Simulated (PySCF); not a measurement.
Isomers of C5H10O2SSi, one GFN2-xTB conformer each. Single-point energies are computed at PBE0/pcSseg-1 (PySCF, gas phase, no added dispersion term), electronic only.

| SMILES | GFN2-xTB relative energy (kJ/mol) |
| --- | --- |
| CS[Si@H](OC=O)C1CC1 | 13.1 |
| C[Si@@H]1C=CO[C@H]1[S@@](C)=O | 270.3 |
| OC/C=C/[Si@H]1OCCS1 | 36.1 |
| C=C1[C@@H](O)[C@H]([SiH3])C[S@]1=O | 241.5 |
| CCS[C@@H]1C[Si@H]1C(=O)O | 287.7 |
| CO/C=C/[Si@@H]1OCCS1 | 8.0 |
| O=[S@@]1C=CCC[C@H]1O[SiH3] | 65.1 |
| [SiH3]OC(=S)OCC1CC1 | 0.0 |
| C=C(OC)[SiH2]OC(C)=S | 87.6 |
| C=C1[Si@@H](O)[C@H](C)C[S@]1=O | 128.4 |

Conformers: `[CH3:1][S:2][Si@H:3]([O:4][CH:5]=[O:6])[CH:7]1[CH2:8][CH2:9]1` with C1–S2–Si3–O4 177°, S2–Si3–O4–C5 172°, Si3–O4–C5–O6 -2°, S2–Si3–C7–C8 -166°; `[CH3:1][Si@@H:2]1[CH:3]=[CH:4][O:5][C@H:6]1[S@@:7]([CH3:8])=[O:9]` with O5–C6–S7–C8 46°; `[OH:1][CH2:2]/[CH:3]=[CH:4]/[Si@H:5]1[O:6][CH2:7][CH2:8][S:9]1` with H–O1–C2–C3 55°, O1–C2–C3–C4 5°, C3–C4–Si5–O6 144°, C4–Si5–O6–C7 138°, Si5–O6–C7–C8 -40°, O6–C7–C8–S9 45°, C7–C8–S9–Si5 -28°; `[CH2:1]=[C:2]1[C@@H:3]([OH:4])[C@H:5]([SiH3:6])[CH2:7][S@:8]1=[O:9]` with C2–C3–O4–H 59°, C1–C2–C3–O4 30°, C2–C3–C5–Si6 169°, C3–C5–C7–S8 -49°, C5–C7–S8–O9 -72°; `[CH3:1][CH2:2][S:3][C@@H:4]1[CH2:5][Si@H:6]1[C:7](=[O:8])[OH:9]` with C1–C2–S3–C4 69°, C2–S3–C4–C5 145°, C5–Si6–C7–O8 -151°, Si6–C7–O9–H -179°; `[CH3:1][O:2]/[CH:3]=[CH:4]/[Si@@H:5]1[O:6][CH2:7][CH2:8][S:9]1` with C1–O2–C3–C4 0°, C3–C4–Si5–O6 8°, C4–Si5–O6–C7 -135°, Si5–O6–C7–C8 39°, O6–C7–C8–S9 -45°, C7–C8–S9–Si5 30°; `[O:1]=[S@@:2]1[CH:3]=[CH:4][CH2:5][CH2:6][C@H:7]1[O:8][SiH3:9]` with C6–C7–O8–Si9 160°, O1–S2–C3–C4 -134°, C3–C4–C5–C6 -7°, C4–C5–C6–C7 46°, C5–C6–C7–O8 165°; `[SiH3:1][O:2][C:3](=[S:4])[O:5][CH2:6][CH:7]1[CH2:8][CH2:9]1` with Si1–O2–C3–S4 179°, O2–C3–O5–C6 179°, C3–O5–C6–C7 180°, O5–C6–C7–C8 83°; `[CH2:1]=[C:2]([O:3][CH3:4])[SiH2:5][O:6][C:7]([CH3:8])=[S:9]` with C1–C2–O3–C4 -3°, C1–C2–Si5–O6 148°, C2–Si5–O6–C7 -55°, Si5–O6–C7–C8 171°; `[CH2:1]=[C:2]1[Si@@H:3]([OH:4])[C@H:5]([CH3:6])[CH2:7][S@:8]1=[O:9]` with C2–Si3–O4–H 49°, C1–C2–Si3–O4 99°, C2–Si3–C5–C6 121°, Si3–C5–C7–S8 -33°, C5–C7–S8–O9 -48°.

Task: What does PBE0/pcSseg-1 give for the same structures?

Result: 
```json
{"SMILES": "CS[Si@H](OC=O)C1CC1", "PBE0/pcSseg-1 E (Eh)": "-1034.01164", "PBE0/pcSseg-1 (kJ/mol)": "0.0", "GFN2-xTB (kJ/mol)": "13.1", "point group": "C1"}
{"SMILES": "OC/C=C/[Si@H]1OCCS1", "PBE0/pcSseg-1 E (Eh)": "-1033.99605", "PBE0/pcSseg-1 (kJ/mol)": "40.9", "GFN2-xTB (kJ/mol)": "36.1", "point group": "C1"}
{"SMILES": "CO/C=C/[Si@@H]1OCCS1", "PBE0/pcSseg-1 E (Eh)": "-1033.99567", "PBE0/pcSseg-1 (kJ/mol)": "41.9", "GFN2-xTB (kJ/mol)": "8.0", "point group": "C1"}
{"SMILES": "C=C(OC)[SiH2]OC(C)=S", "PBE0/pcSseg-1 E (Eh)": "-1033.94941", "PBE0/pcSseg-1 (kJ/mol)": "163.4", "GFN2-xTB (kJ/mol)": "87.6", "point group": "C1"}
{"SMILES": "[SiH3]OC(=S)OCC1CC1", "PBE0/pcSseg-1 E (Eh)": "-1033.94816", "PBE0/pcSseg-1 (kJ/mol)": "166.6", "GFN2-xTB (kJ/mol)": "0.0", "point group": "C1"}
{"SMILES": "C=C1[Si@@H](O)[C@H](C)C[S@]1=O", "PBE0/pcSseg-1 E (Eh)": "-1033.94359", "PBE0/pcSseg-1 (kJ/mol)": "178.7", "GFN2-xTB (kJ/mol)": "128.4", "point group": "C1"}
{"SMILES": "CCS[C@@H]1C[Si@H]1C(=O)O", "PBE0/pcSseg-1 E (Eh)": "-1033.94048", "PBE0/pcSseg-1 (kJ/mol)": "186.8", "GFN2-xTB (kJ/mol)": "287.7", "point group": "C1"}
{"SMILES": "O=[S@@]1C=CCC[C@H]1O[SiH3]", "PBE0/pcSseg-1 E (Eh)": "-1033.90072", "PBE0/pcSseg-1 (kJ/mol)": "291.2", "GFN2-xTB (kJ/mol)": "65.1", "point group": "C1"}
{"SMILES": "C[Si@@H]1C=CO[C@H]1[S@@](C)=O", "PBE0/pcSseg-1 E (Eh)": "-1033.89265", "PBE0/pcSseg-1 (kJ/mol)": "312.4", "GFN2-xTB (kJ/mol)": "270.3", "point group": "C1"}
{"SMILES": "C=C1[C@@H](O)[C@H]([SiH3])C[S@]1=O", "PBE0/pcSseg-1 E (Eh)": "-1033.87296", "PBE0/pcSseg-1 (kJ/mol)": "364.1", "GFN2-xTB (kJ/mol)": "241.5", "point group": "C1"}
```

GFN2-xTB puts [SiH3]OC(=S)OCC1CC1 lowest instead; measured from each level's own lowest isomer, the values differ by up to 226.1 kJ/mol (O=[S@@]1C=CCC[C@H]1O[SiH3]: 65.1 against 291.2). As drawn, the lowest has a three-membered ring, a C=O bond and a C(=O)–O unit, which the highest lacks; the highest has an O–H bond, an S=O bond and a C=C bond outside aromatic rings, which the lowest lacks. Neighbours about 10 kJ/mol apart or less (OC/C=C/[Si@H]1OCCS1 and CO/C=C/[Si@@H]1OCCS1; C=C(OC)[SiH2]OC(C)=S and [SiH3]OC(=S)OCC1CC1; C=C1[Si@@H](O)[C@H](C)C[S@]1=O and CCS[C@@H]1C[Si@H]1C(=O)O) can change places with a better method, another conformer or zero-point energy.

Task: Which frontier levels, dipoles and rotational constants go with these structures?

Result: 
```csv
SMILES,"HOMO (eV, PBE0/pcSseg-1)",LUMO (eV),dipole (D),"A, B, C (MHz)"
CS[Si@H](OC=O)C1CC1,-6.92,-0.13,2.08,"1459, 954.6, 615.8"
OC/C=C/[Si@H]1OCCS1,-6.76,-0.65,1.71,"2588, 525.6, 497.3"
CO/C=C/[Si@@H]1OCCS1,-6.59,-0.05,1.37,"2458, 584.7, 545.3"
C=C(OC)[SiH2]OC(C)=S,-6.39,-1.31,1.92,"1620, 824.3, 749.3"
[SiH3]OC(=S)OCC1CC1,-6.45,-0.69,4.28,"1575, 700.4, 505.1"
C=C1[Si@@H](O)[C@H](C)C[S@]1=O,-6.87,-1.06,3.62,"1443, 1150, 978.8"
CCS[C@@H]1C[Si@H]1C(=O)O,-6.26,-1.12,1.37,"1912, 638.4, 561.9"
O=[S@@]1C=CCC[C@H]1O[SiH3],-6.68,-0.72,4.08,"2167, 927.9, 690.8"
C[Si@@H]1C=CO[C@H]1[S@@](C)=O,-6.57,-0.14,2.83,"1643, 1090, 796.8"
C=C1[C@@H](O)[C@H]([SiH3])C[S@]1=O,-6.72,-0.93,2.21,"1792, 924.7, 680.4"
```

Time and hardware: 10 timed runs behind this (PBE0/pcSseg-1 NMR shielding; inputs of 19 atoms) took 41 s to 1.7 min of wall time each (median 79 s), on one thread of various Arm Neoverse and Intel Xeon processors (where recorded). Some hosts were shared, so the times are rough.
